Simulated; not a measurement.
Tc12+, configuration [Ar] 3d10 4s2 4p1 (the NIST ground configuration).

All-electron calculation, non-relativistic Kohn-Sham, PBE, spin-polarised, spherical densities, point nucleus; open shells are filled with parallel spins first (spin-orbit coupling, left out, can overturn this in heavy ions); relativity is left out, which matters for an element this heavy. Program: a radial shooting solver on a logarithmic mesh with Libxc functionals.

Energy parts (Ry):
| part | energy |
|---|---|
| total | -8318.54590 |
| kinetic | 8315.51904 |
| electron-nucleus | -19227.84665 |
| Hartree | 2829.62303 |
| exchange-correlation | -235.84132 |

Orbitals (lengths in bohr, moments of r in powers of bohr; r(90%) holds 90 % of the orbital's charge):
| orbital | occ. | eigenvalue (Ry) | <r> | r(90%) | <r^2> |
|---|---|---|---|---|---|
| 1s up | 1 | -1511.894 | 0.03545 | 0.0631 | 0.001681 |
| 1s down | 1 | -1511.875 | 0.03545 | 0.0631 | 0.001681 |
| 2s up | 1 | -227.4483 | 0.1546 | 0.238 | 0.02809 |
| 2s down | 1 | -227.4377 | 0.1546 | 0.238 | 0.02809 |
| 2p up | 3 | -211.4515 | 0.1324 | 0.215 | 0.02135 |
| 2p down | 3 | -211.4336 | 0.1324 | 0.215 | 0.02135 |
| 3s up | 1 | -53.79405 | 0.4246 | 0.625 | 0.2060 |
| 3s down | 1 | -53.76898 | 0.4244 | 0.625 | 0.2058 |
| 3p up | 3 | -47.56997 | 0.4179 | 0.629 | 0.2026 |
| 3p down | 3 | -47.54180 | 0.4177 | 0.628 | 0.2024 |
| 3d up | 5 | -36.16858 | 0.3922 | 0.622 | 0.1834 |
| 3d down | 5 | -36.14006 | 0.3918 | 0.621 | 0.1830 |
| 4s up | 1 | -20.33380 | 0.9642 | 1.37 | 1.042 |
| 4s down | 1 | -20.14877 | 0.9641 | 1.37 | 1.042 |
| 4p up | 1 | -18.22541 | 1.001 | 1.43 | 1.128 |
| 4p down | 0 | -18.04149 | 1.001 | 1.44 | 1.130 |

The highest occupied level is 4p up at -247.97 eV. For comparison, the ionisation energy in NIST's Atomic Spectra Database is 262.1 eV (semi-empirical). In exact Kohn-Sham theory the highest level is minus the ionisation energy, but local and semilocal functionals leave it too shallow, through self-interaction and a potential that decays too fast; potentials with the right tail come closer. The spin density at the nucleus is -0.7571 e/bohr^3 (1s -0.3792, 2s 0.0770, 3s -0.0668, 4s -0.3880). The density falls to 0.001 e/bohr^3 at r = 2.05 bohr. Virial ratio -V/T = 2.00036.

The run behind this needed 0.15 s of wall time on one thread (processor not recorded).
